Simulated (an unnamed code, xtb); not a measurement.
**C4H8Ge: 3 structures ranked**

3 gas-phase structures of C4H8Ge, from a drawn sample of its isomers (lower ones may exist). Each was relaxed with GFN2-xTB:

A. `CC#C[CH2][GeH3]`, a singlet
B. `CCC#[C][GeH3]`, a singlet
C. `C#C[C@@H](C)[GeH3]`, a singlet

Q: Which do you expect lowest at r2SCAN-D4/def2-SVP, and how would the others follow?

A: Calculated order at r2SCAN-D4/def2-SVP: B (0.0), A (2.0), C (9.7) kcal/mol.

Energies above the lowest of each column, in kcal/mol; the last columns are at PBE-D3(BJ)/def2-SVP geometries:

| structure | GFN2-xTB | HF/STO-3G | r2SCAN-D4/def2-SVP | PBE-D3(BJ)/def2-SVP | CCSD(T)/def2-SVP + ΔMP2/def2-TZVPP |
| --- | --- | --- | --- | --- | --- |
| B | 0.0 | 0.0 | 0.0 | 0.0 | 0.0 |
| A | 1.2 | 9.0 | 2.0 | 0.5 | 4.1 |
| C | 8.8 | 18.7 | 9.7 | 8.3 | 8.8 |

Every level run on B puts it lowest or level with the lowest. ΔMP2 is the change of the MP2 energy from the smaller to the larger basis.

Programs: unnamed code, xtb 6.7.1.

Wall-clock times with 13 atoms in the input: unnamed code (15 runs), 0.26 to 26 s each. They ran on 2 threads of Intel Xeon Platinum 8375C (Ice Lake). The hosts were shared, and the unnamed code was a development build.
